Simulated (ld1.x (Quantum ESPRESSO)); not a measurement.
# Gd: PAW pseudisation with PBEsol, fully relativistic reference atom.

```
Element                 : Gd
Generator               : ld1.x (Quantum ESPRESSO) 7.5
Type                    : PAW
Functional              : PBEsol
Relativity              : fully relativistic
Frozen core             : [Kr] 4d10 5s2
Valence charge          : 16
Reference configuration : 4f7 5p6 5d0 6s0 6p0 (charge +3)
Partial waves           : 6s (bound, empty): rcut 2.00, rcutus 2.60 bohr; 6s channel at 2.9 Ry: rcut 2.00, rcutus 2.60 bohr; 5p (bound): rcut 1.95, rcutus 2.15 bohr; 6p (bound, empty): rcut 1.95, rcutus 2.15 bohr; 5d (bound, empty): rcut 1.75, rcutus 2.30 bohr; 5d channel at -0.35 Ry: rcut 1.75, rcutus 2.30 bohr; 4f (bound): rcut 1.25, rcutus 1.40 bohr; 4f channel at -1.45 Ry: rcut 1.25, rcutus 1.40 bohr
Local potential         : all-electron potential smoothed inside 2.25 bohr (lloc = -1)
Core correction         : Bessel-smoothed model core inside 1.25 bohr
Augmentation charge     : PSQ, radius 1.30 bohr
```

Open shells are filled in proportion to 2j + 1 (rel_dist='average').

All-electron outer shells of the reference configuration (PBEsol, scalar-relativistic, ld1.x):

```csv
shell,level (eV),outermost node (bohr),outermost maximum (bohr)
4d,-172.68,0.27,0.56
5s,-74.73,0.65,1.20
5p,-51.88,0.70,1.35
4f,-33.74,–,0.56
5d,-24.64,0.79,1.81
6s,-22.34,1.56,2.87
6p,-16.97,1.81,3.42
```

What the tests gave:

- Configuration tests: test run stopped at test 1 of 7 (negative rho)
- Density cutoff estimated by the generator: 414 Ry

The ghost test of this file was not conclusive.

Generation and tests took about 11 s on one core of a shared server CPU.
